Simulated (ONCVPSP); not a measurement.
# Scattering properties, ONCV potential for terbium

terbium, optimised norm-conserving Vanderbilt (ONCV), made with ONCVPSP 4.0.1 (PBEsol, scalar-relativistic). Core [Kr] 4d10 4f8, reference 5s2 5p6 5d1 6s2. Waves: 5s+6s: rc 2.20 bohr, ncon 4, nbas 7, qcut 4.2 1/bohr, 3 projectors, debl 2.4 Ha; 5p: rc 1.60 bohr, ncon 4, nbas 9, qcut 5.4 1/bohr, 3 projectors, debl 1.1 Ha; 5d: rc 2.40 bohr, ncon 4, nbas 7, qcut 4 1/bohr, 2 projectors, debl 0.6 Ha. Local part: polynomial inside 1.30 bohr (lpopt 5, dvloc0 3 Ha). Core correction: polynomial model core, fcfact 0.25.

The phase is arctan(r·R′/R) of the radial function R(r), unwrapped; energies in Ha, scanned from -3 to 5 Ha. A pole is an energy at which the radial function vanishes at the test radius. The pseudo phase is shifted by a multiple of π to meet the all-electron one at the reference energy, and phase errors are pseudo minus all-electron; the curves can meet again beyond the range given. Levels narrower than the energy grid can be missing from the lists of poles.

Task: For each channel, where are the poles, and over which energies does the pseudopotential scatter like the atom?

Result:

```
channel  radius (bohr)  reference energy (Ha)  poles, all-electron  poles, pseudo  unbroken range about the reference energy with phases within 0.05 rad  phase error 1 Ha above the reference energy (rad)
      s           2.24                  -0.15          -1.70, 3.46    -1.70, 3.46                                                        the whole range                                             +0.000
      p           1.62                  -1.03                 1.12           1.12                                                        the whole range                                             +0.000
      d           2.43                  -0.09           0.65, 4.93     0.65, 4.82                                                        the whole range                                             -0.000
```

Phases in the d channel:

```json
{"E (Ha)": "-2.98", "all-electron": "1.359", "pseudo": "1.359"}
{"E (Ha)": "-2.54", "all-electron": "1.335", "pseudo": "1.335"}
{"E (Ha)": "-2.10", "all-electron": "1.300", "pseudo": "1.300"}
{"E (Ha)": "-1.66", "all-electron": "1.247", "pseudo": "1.247"}
{"E (Ha)": "-1.22", "all-electron": "1.149", "pseudo": "1.149"}
{"E (Ha)": "-0.78", "all-electron": "0.900", "pseudo": "0.900"}
{"E (Ha)": "-0.34", "all-electron": "-0.173", "pseudo": "-0.173"}
{"E (Ha)": "0.10", "all-electron": "-1.260", "pseudo": "-1.260"}
{"E (Ha)": "0.54", "all-electron": "-1.530", "pseudo": "-1.530"}
{"E (Ha)": "0.98", "all-electron": "-1.671", "pseudo": "-1.671"}
{"E (Ha)": "1.42", "all-electron": "-1.818", "pseudo": "-1.818"}
{"E (Ha)": "1.86", "all-electron": "-2.127", "pseudo": "-2.129"}
{"E (Ha)": "2.30", "all-electron": "-3.331", "pseudo": "-3.349"}
{"E (Ha)": "2.74", "all-electron": "-4.255", "pseudo": "-4.263"}
{"E (Ha)": "3.18", "all-electron": "-4.483", "pseudo": "-4.488"}
{"E (Ha)": "3.62", "all-electron": "-4.580", "pseudo": "-4.585"}
{"E (Ha)": "4.06", "all-electron": "-4.638", "pseudo": "-4.643"}
{"E (Ha)": "4.50", "all-electron": "-4.679", "pseudo": "-4.686"}
{"E (Ha)": "4.94", "all-electron": "-4.713", "pseudo": "-4.722"}
```

Cost: the ONCVPSP run behind this took 7.7 s (wall time) on one thread (processor not recorded).
